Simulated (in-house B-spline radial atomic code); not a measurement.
The outermost shell (largest non-relativistic mean radius) with and without relativity; Dirac values are averaged over j. Computed with a B-spline radial code for spherical atoms: non-relativistic Hartree-Fock and Dirac-Hartree-Fock, averages of the configuration (point nuclei without relativity, finite nuclei with it).

For ions that NIST doesn't list, the configuration is carried over from the isoelectronic series.

| ion | configuration | outermost shell | radius non-relativistic (bohr) | radius Dirac (bohr) | radius change (%) | level non-relativistic (eV) | level Dirac (eV) | spin-orbit splitting (eV) |
| --- | --- | --- | --- | --- | --- | --- | --- | --- |
| C4+ | 1s2 | 1s | 0.26676 | 0.2666 | -0.058596 | -392.304 | -392.47 | - |
| Al4+ | [He] 2s2 2p5 | ? | ? | ? | ? | ? | ? | ? |
| Sc4+ | [Ne] 3s2 3p5 | ? | ? | ? | ? | ? | ? | ? |
| Zn4+ | [Ar] 3d8 | 3d | 0.76406 | 0.7667 | 0.34495 | -87.223 | -86.677 | 0.4524 |
| Ge4+ | [Ar] 3d10 | 3d | 0.70783 | 0.71032 | 0.35203 | -93.033 | -92.397 | 0.65869 |
| Rh4+ | [Kr] 4d5 | 4d | 1.2962 | 1.3052 | 0.69613 | -62.916 | -62.191 | 0.52466 |
| Ag4+ | [Kr] 4d7 | 4d | 1.1881 | 1.1958 | 0.64884 | -69.074 | -68.264 | 0.73777 |
| Sn4+ | [Kr] 4d10 | 4d | 1.0591 | 1.0653 | 0.59191 | -78.275 | -77.321 | 1.1566 |
| Ce4+ | [Kr] 4d10 5s2 5p6 | 5p | 1.6731 | 1.6505 | -1.3502 | -65.638 | -66.281 | 3.4141 |
| Er4+ | [Xe] 4f10 | ? | ? | ? | ? | ? | ? | ? |
| Pb4+ | [Xe] 4f14 5d10 | 5d | 1.24 | 1.2522 | 0.98289 | -71.512 | -69.678 | 2.8628 |
| Es4+ | [Rn] 5f9 | 6p | 1.6264 | 1.5184 | -6.6389 | -68.985 | -74.853 | 17.252 |
| Fl4+ | [Rn] 5f14 6d9 7s1 | 7s | 2.5 | 1.9739 | -21.045 | -43.087 | -57.021 | - |

Task: Fill in the row of Al4+.

Result: outermost shell: 2s; radius non-relativistic (bohr): 0.60183; radius Dirac (bohr): 0.60013; radius change (%): -0.28266; level non-relativistic (eV): -199.295; level Dirac (eV): -199.9.

Task: Fill in the row of Sc4+.

Result: outermost shell: 3p; radius non-relativistic (bohr): 1.0962; radius Dirac (bohr): 1.0945; radius change (%): -0.15372; level non-relativistic (eV): -92.640; level Dirac (eV): -92.701; spin-orbit splitting (eV): 0.60697.

Task: Fill in the row of Er4+.

Result: outermost shell: 5p; radius non-relativistic (bohr): 1.4313; radius Dirac (bohr): 1.3902; radius change (%): -2.8717; level non-relativistic (eV): -76.685; level Dirac (eV): -78.864; spin-orbit splitting (eV): 6.7434.

Cost: 26 timed runs behind this took 0.01 to 2.4 s of wall time each (median 0.18 s), on one thread (processor not recorded).
